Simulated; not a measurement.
The gradient vanishes at this geometry of AlBr3 (point group D3h).

```xyz
4

Al    -0.0003     0.0003     0.0006
Br    -1.8214    -1.3134    -0.0955
Br     0.0081     1.9882    -1.0485
Br     1.8135    -0.6751     1.1435
```
Charge 0, spin multiplicity 1.

Q: Is this stationary point a minimum or a saddle point for PBE/def2-TZVP, unrestricted? Give the evidence from the Hessian.

A: Minimum. Harmonic wavenumbers (cm⁻¹): 86, 86, 164, 221, 490, 490. No other multiplicity that converged ends lower. At this point <S²> = 0.00.
